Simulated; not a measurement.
A set of 12 reactions (ligand exchange), with CCSD(T)/CBS values in kJ/mol:

```json
{"reaction": "`O=C=C[SiH3]` + `O[Si]S` → `[SiH3]O[Si]S` + `C=C=O`", "ΔE": "-69.5"}
{"reaction": "`[CH3][SnH]([SiH3])[Cl]` + H–F → `[F][SnH]([SiH3])[Cl]` + CH₄", "ΔE": "-70.1"}
{"reaction": "`[AlH2][O]C[SiH2][SiH3]` + `[OH][GeH]([F])[SH]` → `[OH][GeH]([F])[S][SiH3]` + `[AlH2][O]C[SiH3]`", "ΔE": "-61.4"}
{"reaction": "`CC(Cl)B(F)F` + H₂Se → `FB(F)[SeH]` + `CCCl`", "ΔE": "-55.6"}
{"reaction": "`[SiH3][NH][SnH2][SiH3]` + CH₃OH → `CO[SiH3]` + `[SiH3][NH][SnH3]`", "ΔE": "-53.9"}
{"reaction": "`[Cl][GeH2][GeH3]` + `CO[SiH](O)F` → `CO[SiH](F)[O][GeH3]` + `[Cl][GeH3]`", "ΔE": "-6.2"}
{"reaction": "`[SiH3][CH2][AlH][SiH3]` + `C=N` → `C=[N][AlH][SiH3]` + `C[SiH3]`", "ΔE": "-74.6"}
{"reaction": "`C[O][K]` + H–F → `[F][K]` + CH₃OH", "ΔE": "-67.8"}
{"reaction": "`[NH2][Ti]([OH])([OH])[OH]` + H₂S → `[OH][Ti]([OH])([OH])[SH]` + NH₃", "ΔE": "-31.2"}
{"reaction": "`CBN[SiH2]C` + `NCF` → `CBNCF` + `C[SiH2]N`", "ΔE": "3.4"}
{"reaction": "`CB(N)[SiH2]C#N` + PH₃ → `CB(N)P` + `N#C[SiH3]`", "ΔE": "-18.1"}
{"reaction": "`FC(F)(F)C[O][Hf]([F])([F])[F]` + `N=C=O` → `O=C=[N][Hf]([F])([F])[F]` + `OCC(F)(F)F`", "ΔE": "3.9"}
```

Isolated molecules relaxed with PBE0-D4/def2-TZVP; ΔE leaves out vibrations. CCSD(T)/CBS is the MP2 limit (def2-TZVPP, def2-QZVPP) plus CCSD(T) − MP2 in def2-TZVPP, frozen cores. This one scheme is used for every species. Functionals use def2-TZVPP. B3LYP here is the variant with VWN-RPA as its local correlation; programs differ in this. Elements past krypton have def2 core potentials. For Ge, Hf, K, Se, Sn, Ti outer-core shells are correlated without core-valence functions, which leaves a few kJ/mol of doubt a bond. Scalar relativity is left out up to krypton. Each species was taken in one conformer, which may not be the lowest.

Task: Give the mean, mean absolute and largest difference (level minus CCSD(T)/CBS, kJ/mol) for: PBE-D4, r2SCAN-D4, PBE0-D4, B3LYP-D4, ωB97M-V, PBE, r2SCAN, PBE0, HF/def2-TZVPP, CCSD(T)/def2-TZVPP, MP2/def2-QZVPP, SCS-MP2/def2-QZVPP, HF/CBS(def2), CCSD/CBS(def2). (Estimate.)

Result: Computed: 
```csv
level,mean,mean absolute,largest
PBE-D4,3.5,7.6,15.7
r2SCAN-D4,-2.1,4.4,-17.0
PBE0-D4,2.4,4.7,10.7
B3LYP-D4,-2.3,4.4,-15.8
ωB97M-V,-1.4,2.9,-9.5
PBE,2.3,8.4,16.9
r2SCAN,-2.5,4.7,-18.3
PBE0,1.2,5.7,11.4
HF/def2-TZVPP,-11.2,12.5,-30.1
CCSD(T)/def2-TZVPP,0.3,2.4,-5.8
MP2/def2-QZVPP,-2.2,3.7,-8.9
SCS-MP2/def2-QZVPP,-4.2,4.2,-11.6
HF/CBS(def2),-12.2,13.6,-31.8
CCSD/CBS(def2),-0.8,1.7,5.6
```

The largest T1 diagnostic in the set is 0.025, for `[OH][Ti]([OH])([OH])[SH]` (customary mark 0.02).

CCSD(T)/CBS is a level of theory with its own doubt, and the functionals carry their triple-zeta basis error, so these figures describe this set and don't rank the functionals.

Wall-clock times of runs on species here (2 to 15 atoms): PBE-D4/def2-TZVPP single point (46 runs), 0.2 to 6 s each on 2 to 4 threads, plus one NVIDIA H100 GPU for 2 of the runs; r2SCAN-D4/def2-TZVPP single point (46 runs), 0.45 to 9.6 s each on 2 to 4 threads, plus one NVIDIA H100 GPU for 2 of the runs; PBE0-D4/def2-TZVP relaxation (46 runs), 0.6 s to 4.9 min each on 2 to 4 threads, plus one NVIDIA H100 GPU for 2 of the runs; PBE0-D4/def2-TZVP vibrational analysis (40 runs), 1.2 s to 4.4 min each on 2 to 4 threads, plus one NVIDIA H100 GPU for 2 of the runs. They ran on various AMD EPYC, Arm Neoverse and Intel Xeon processors (where recorded). Some hosts and some GPUs were shared with other jobs. The program was a development build.
